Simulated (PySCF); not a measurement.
This PySCF input asks for the NMR shieldings of `InChI=1S/C4H6Se2/c1-3-5-6-4-2/h3-4H,1-2H2`; the geometry comes from GFN2-xTB.

```python
import basis_set_exchange as bse
import numpy as np
from pyscf import gto, dft
from pyscf.prop import nmr

atoms = """
C     2.213530   -0.434547    0.565039
C     2.259592    0.797098    0.096537
Se    0.948725    1.649008   -1.013650
Se   -0.512160   -0.044745   -1.504872
C    -1.727481    0.146809   -0.031941
C    -2.756978   -0.653486    0.174255
H     1.393739   -1.101078    0.341730
H     3.000436   -0.830857    1.184194
H     3.072464    1.476022    0.311112
H    -1.492604    0.980104    0.616539
H    -2.979178   -1.478468   -0.482117
H    -3.418887   -0.506546    1.011306
"""
names = dict.fromkeys(["C", "Se", "H"], "pcSseg-1")
basis = {el: gto.basis.parse(bse.get_basis(n, elements=[el], fmt="nwchem")) for el, n in names.items()}
mol = gto.M(atom=atoms, basis=basis, charge=0, verbose=0)
mf = dft.RKS(mol, xc="PBE0")
mf.grids.level = 2
mf.grids.alignment = dft.numint.BLKSIZE   # the property module wants whole blocks of grid points
mf.conv_tol = 1e-9
mf.kernel()

calc = nmr.RKS(mf)   # GIAO
C = mf.mo_coeff
Co = C[:, mf.mo_occ > 0]
resp = mf.gen_response(singlet=True, hermi=2)
def vind(x):   # induced exchange potential for any number of trial vectors
    d = np.einsum("pi,xij,qj->xpq", C, 2 * x.reshape(-1, C.shape[1], Co.shape[1]), Co, optimize=True)
    return np.einsum("xpq,pi,qj->xij", resp(d - d.transpose(0, 2, 1)), C, Co, optimize=True).ravel()
mo1, _ = nmr.rhf.solve_mo1(calc, with_cphf=vind)
sigma = calc.kernel(mo1)
for i, s in enumerate(sigma):   # ppm
    print("%2d %-2s %9.2f" % (i, mol.atom_pure_symbol(i), np.trace(s) / 3))
```

Problem. What does it print?

Solution. 
```
 0 C      65.11
 1 C      45.17
 2 Se   1297.80
 3 Se   1496.08
 4 C      28.48
 5 C      64.48
 6 H      25.44
 7 H      25.67
 8 H      25.05
 9 H      25.36
10 H      26.07
11 H      25.82
```

These numbers come from an equivalent density-fitted implementation of the same equations, which agrees with the script to about 0.01 ppm for H and up to a few tenths of a ppm for heavy atoms, so last digits may differ.

Relativistic effects, spin–orbit coupling among them, are left out; they matter for Se and for the light atoms bonded to it.

Size and cost of the density-fitted run: 180 basis functions, 49 s wall time on 1 thread of an Arm Neoverse N1, shared host; peak memory 0.86 GiB.
